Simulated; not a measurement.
S5+, 11 electrons, occupied as [He] 2s2 2p5 3s2 (not the ground configuration).

Calculated with a radial shooting solver on a logarithmic mesh with Libxc functionals: scalar-relativistic Kohn-Sham, BLYP, spin-polarised, spherical densities, finite nucleus; open shells are filled with parallel spins first; Fermi nuclear charge, rms radius 3.2611 fm.

Energy parts (eV):
| part | energy |
|---|---|
| total | -10511.365 |
| kinetic | 10556.283 |
| electron-nucleus | -23967.209 |
| Hartree | 3513.796 |
| exchange-correlation | -614.236 |

Orbitals (lengths in bohr, moments of r in powers of bohr; <r^-3> diverges for s and p1/2; r(90%) holds 90 % of the orbital's charge):
orbital  occ.  eigenvalue (eV)  <1/r>  r(90%)      <r>  <r^-3>
1s up       1        -2530.244  15.66   0.173  0.09684       -
1s down     1        -2528.182  15.67   0.173  0.09677       -
2s up       1        -316.5168  3.161   0.725   0.4650       -
2s down     1        -312.7261  3.146   0.728   0.4670       -
2p up       3        -264.1048  3.071   0.698   0.4222   88.45
2p down     2        -259.8133  3.056   0.703   0.4249   87.62
3s up       1         -86.7713  1.043    1.98    1.349       -
3s down     1         -86.3547  1.038    1.99    1.356       -

The highest occupied level is 3s down at -86.355 eV. The spin density at the nucleus is -0.087 e/bohr^3 (1s -1.476, 2s 1.206, 3s 0.183). The density falls to 0.001 e/bohr^3 at r = 2.63 bohr.

Time and hardware: the run behind this needed 0.08 s of wall time on one thread (processor not recorded).
